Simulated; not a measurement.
Input:

Input:
```yaml
crystal:
  periodic: [false, false, false]
  atoms:
    - {symbol: Ge, position_ang: [0.72457939, 1.58211860, 0.26702331]}
    - {symbol: C, position_ang: [-0.07604537, -0.23477920, 0.04996231]}
    - {symbol: C, position_ang: [-0.23883854, -0.87272993, 1.46512933]}
    - {symbol: C, position_ang: [0.81839081, -1.08327620, -0.80210833]}
    - {symbol: C, position_ang: [-1.45919571, -0.10811379, -0.65925269]}
    - {symbol: H, position_ang: [1.89596134, 1.55416863, 1.16122141]}
    - {symbol: H, position_ang: [1.11857594, 2.15194395, -1.02648901]}
    - {symbol: H, position_ang: [-0.26980521, 2.53380938, 0.92424349]}
    - {symbol: H, position_ang: [0.71317515, -0.95224519, 1.95382323]}
    - {symbol: H, position_ang: [-0.92585826, -0.26466991, 2.03938494]}
    - {symbol: H, position_ang: [1.83610268, -1.23616495, -0.31050445]}
    - {symbol: H, position_ang: [1.01569269, -0.69384237, -1.79601285]}
    - {symbol: H, position_ang: [0.39024671, -2.07112415, -0.94660585]}
    - {symbol: H, position_ang: [-1.34183285, 0.34075073, -1.63730194]}
    - {symbol: H, position_ang: [-2.11647094, 0.51792266, -0.00214772]}
    - {symbol: H, position_ang: [-1.92923350, -1.07919507, -0.70113723]}
basis:
  gaussian:
    orbitals: def2-TZVP
hamiltonian:
  xc: b3lyp
  dispersion: d3bj
total_charge: -1
relax: {f_tol: 0.002, max_steps: 150}
```

**Question.** What final total energy does it print?

**Answer.** -2236.17062 Eh (B3LYP-D3(BJ)/def2-TZVP). The starting carbanion, ⁻CH₂–C(CH₃)₂–GeH₃, does not survive the relaxation: the Ge–C bond breaks, and this is the energy of a loose complex of GeH₃⁻ with isobutene. The basis has 238 functions. The run takes roughly 14 core-minutes.
